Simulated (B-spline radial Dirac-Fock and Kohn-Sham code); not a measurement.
Level of theory: a relativistic independent-particle model: LDA orbitals of the hole state, radiative multipoles to third order, Auger rates from the Coulomb interaction with a continuum orbital, Dirac-Fock energies; an atomic code on a B-spline grid. Free neutral atoms.

**Question.** Order these holes by fluorescence yield, smallest first.
A. Fl L3 (2p3/2)
B. Ds M4 (3d3/2)
C. Xe M4 (3d3/2)
D. Mn K (1s)
E. Tb K (1s)

**Answer.** C (0.000463), B (0.0926), D (0.316), A (0.614), E (0.939).

**Question.** Order these holes by fluorescence yield, smallest first.
A. Md K (1s)
B. Fr L2 (2p1/2)
C. N K (1s)
D. Lu L3 (2p3/2)
E. Pb M5 (3d5/2)

**Answer.** C (0.00460), E (0.0287), D (0.231), B (0.452), A (0.982).

**Question.** Order these holes by fluorescence yield, smallest first.
A. In M4 (3d3/2)
B. Lr M4 (3d3/2)
C. Nd L3 (2p3/2)
D. Ts M5 (3d5/2)
E. Kr M4 (3d3/2)

**Answer.** E (8.55e-05), A (0.000286), B (0.0738), D (0.106), C (0.134).

**Question.** Order these holes by natural width, smallest first.
A. Nb M4 (3d3/2)
B. Og L2 (2p1/2)
C. Er K (1s)
D. P L3 (2p3/2)
E. Hs M5 (3d5/2)

**Answer.** D (0.0403 eV), A (0.120 eV), E (5.75 eV), B (21.8 eV), C (27.7 eV).

**Question.** Order these holes by fluorescence yield, smallest first.
A. Ti K (1s)
B. Au M5 (3d5/2)
C. K L3 (2p3/2)
D. Mg K (1s)
E. La L2 (2p1/2)

**Answer.** C (0.000186), B (0.0248), D (0.0295), E (0.110), A (0.221).

Values without a named source are computed, but for edge energies of neutral atoms, which are taken from tables.
